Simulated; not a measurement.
`BN=C` + `C=C[SiH2][SiH3]` → `BC(=C)[SiH2][SiH3]` + `C=N`  (formal exchange of groups at a B–N bond)

Calculated with an electronic-structure code (gas phase, PBE0-D4/def2-TZVP geometries, no zero-point term in ΔE). CBS: MP2 limit from def2 TZ/QZ plus the TZ coupled-cluster correction, frozen cores. This one scheme is used for every species. Functionals use def2-TZVPP. B3LYP here is the variant with VWN-RPA as its local correlation; programs differ in this. One conformer a species, not always the lowest.

`BN=C`:

```xyz
7

B    -0.053   -1.247   -0.372
N     0.002    0.046    0.014
C     0.052    1.234    0.368
H     0.731   -2.020    0.098
H    -0.883   -1.573   -1.171
H    -0.522    1.598    1.225
H     0.673    1.962   -0.162
```

`C=C[SiH2][SiH3]`:

```xyz
12

C     1.993    0.615    1.073
C     1.380    0.117    0.003
Si   -0.163   -0.921    0.092
Si   -1.973    0.212   -0.872
H     1.634    0.420    2.080
H     2.881    1.236    0.994
H     1.790    0.350   -0.979
H     0.031   -2.205   -0.640
H    -0.457   -1.224    1.520
H    -2.255    1.467   -0.125
H    -1.661    0.567   -2.284
H    -3.198   -0.634   -0.861
```

`BC(=C)[SiH2][SiH3]`:

Z-matrix (Å, degrees):
```
Si
Si 1 2.342
C 1 1.872 2 110.1
H 1 1.492 2 109.5 3 121.2
H 1 1.490 2 108.8 3 -120.5
H 2 1.488 1 110.3 3 55.8
H 2 1.488 1 111.0 3 176.3
H 2 1.489 1 110.0 3 -63.6
C 3 1.345 1 121.0 2 111.7
B 3 1.542 1 121.2 2 -66.3
H 9 1.089 3 120.9 1 -178.9
H 9 1.089 3 123.2 1 0.9
H 10 1.199 3 119.1 1 -177.8
H 10 1.198 3 121.8 1 2.4
```

`C=N`:

Z-matrix (Å, degrees):
```
C
N 1 1.261
H 1 1.096 2 124.9
H 1 1.092 2 118.8 3 -180.0
H 2 1.021 1 111.0 3 -0.0
```

**Question.** Is it downhill or uphill in electronic energy at CCSD(T)/CBS, and by how much? (An estimate is asked.)

**Answer.** Computed: Uphill: ΔE = +92.8 kJ/mol.

**Question.** What do these levels give: B3LYP-D4, ωB97X-V, r2SCAN, HF/def2-TZVPP, MP2/def2-QZVPP, CCSD/CBS(def2)? (An estimate is asked.)

**Answer.** Computed: B3LYP-D4 107.1, ωB97X-V 95.6, r2SCAN 112.4, HF/def2-TZVPP 84.4, MP2/def2-QZVPP 91.4, CCSD/CBS(def2) 92.1 kJ/mol.

Largest T1 diagnostic among the species: 0.016.

From PBE to PBE0 (25 % exact exchange), in def2-TZVPP and without D4, ΔE moves by −9.8 kJ/mol. The D4 term adds −5.9 kJ/mol with B3LYP and −3.4 kJ/mol with PBE0; it sums over pairs of atoms, weighted by their polarisabilities, and B3LYP, whose exchange is more repulsive, gets the larger term. In def2-TZVPP, CCSD(T) changes the Hartree–Fock value by +7.6 kJ/mol (the triples alone add +0.7 kJ/mol) and MP2 changes it by +6.5 kJ/mol.

Wall times of runs on species here (5 to 14 atoms): PBE0-D4/def2-TZVPP single point (4 runs), 0.8 to 5.5 s each; B3LYP-D4/def2-TZVPP single point (4 runs), 0.95 to 9 s each; PBE0-D4/def2-TZVP relaxation (4 runs), 8 to 49 s each; MP2/def2-QZVPP single point (3 runs), 7.5 to 57 s each; CCSD(T)/def2-TZVPP single point (4 runs), 2.5 s to 17 min each; PBE0-D4/def2-TZVP vibrational analysis (3 runs), 11 s to 1.8 min each. They ran on 2 to 4 threads of Arm Neoverse V1 (where recorded). Some hosts were shared, and the program was a development build.
